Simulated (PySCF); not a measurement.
## Two-component Hartree-Fock for Lr⁴⁺ (lawrencium, charge +4)

Start: [Rn] 5f13; 5f5/2 filled at m_j = -3/2, -1/2, +1/2, +3/2, +5/2; 5f7/2 filled at m_j = -7/2, -5/2, -3/2, -1/2, +1/2, +3/2, +5/2, +7/2. Calculated with PySCF 2.14 in dyall-v3z (33s29p20d13f2g, 329 functions): generalised Hartree-Fock with the X2C-1e Hamiltonian and a Gaussian nucleus; one run each with spin-orbit coupling (SO) screened by Boettger's factors, then bare. This is a chosen level, not necessarily the ground level.

| spinor shell | electrons | ε, screened SO (eV) | ε, bare SO (eV) | weight of nominal j (bare SO) | rms radius, bare SO (bohr) |
| --- | --- | --- | --- | --- | --- |
| 1s1/2 | 2 | -153936.9 | -153927.9 | 1.000 | 0.0127 |
| 2s1/2 | 2 | -30326.4 | -30323.3 | 1.000 | 0.0517 |
| 2p1/2 | 2 | -29347.9 | -29498.0 | 1.000 | 0.0425 |
| 2p3/2 | 4 | -22530.3 | -22499.5 | 1.000 | 0.0539 |
| 3s1/2 | 2 | -8052.6 | -8051.6 | 1.000 | 0.133 |
| 3p1/2 | 2 | -7602.8 | -7637.5 | 1.000 | 0.125 |
| 3p3/2 | 4 | -5971.0 | -5963.3 | 1.000 | 0.147 |
| 3d3/2 | 4 | -5287.1 | -5308.3 | 1.000 | 0.126 |
| 3d5/2 | 6 | -4979.0 | -4966.1 | 1.000 | 0.132 |
| 4s1/2 | 2 | -2264.7 | -2264.4 | 1.000 | 0.283 |
| 4p1/2 | 2 | -2053.0 | -2062.6 | 1.000 | 0.280 |
| 4p3/2 | 4 | -1598.8 | -1596.7 | 1.000 | 0.321 |
| 4d3/2 | 4 | -1269.6 | -1275.1 | 1.000 | 0.315 |
| 4d5/2 | 6 | -1188.5 | -1185.2 | 1.000 | 0.327 |
| 4f5/2 | 6 | -752.49 | -757.33 | 1.000 | 0.308 |
| 4f7/2 | 8 | -730.31 | -726.70 | 1.000 | 0.314 |
| 5s1/2 | 2 | -582.73 | -582.68 | 1.000 | 0.571 |
| 5p1/2 | 2 | -491.39 | -494.04 | 1.000 | 0.587 |
| 5p3/2 | 4 | -372.37 | -371.80 | 1.000 | 0.673 |
| 5d3/2 | 4 | -236.77 | -238.13 | 0.999 | 0.732 |
| 5d5/2 | 6 | -219.80 | -219.04 | 1.000 | 0.765 |
| 6s1/2 | 2 | -125.98 | -125.99 | 1.000 | 1.24 |
| 6p1/2 | 2 | -94.569 | -95.056 | 0.999 | 1.35 |
| 6p3/2 | 4 | -72.801 | -72.729 | 0.998 | 1.59 |
| 5f5/2 | 5 | -66.111 | -66.839 | 0.993 | 1.01 |
| 5f7/2 | 8 | -63.362 | -62.885 | 0.996 | 1.05 |

```
   quantity   screened SO       bare SO
E (hartree)  -37676.89750  -37686.85741
        M_J           5/2           5/2
       ⟨J²⟩         8.756         8.755
       ⟨L²⟩        12.725        12.773
       ⟨S²⟩         1.471         1.519
```

Each row is a mean over spinors that exchange with the open shell spreads, by up to 7.415 eV (5d3/2).

Breit and QED terms are absent; they matter most for the inner s and p1/2 levels.

Densities and radii are taken from the X2C orbitals without a picture-change correction, which distorts them close to the nucleus.

Time and hardware: of two timed runs behind this, the shorter took 68 s of wall time and the longer 77 s, on 8 threads of Intel Xeon 6975P-C. The hosts were shared with other jobs, which can slow a run. Work shared with other runs, such as the integrals, isn't counted.
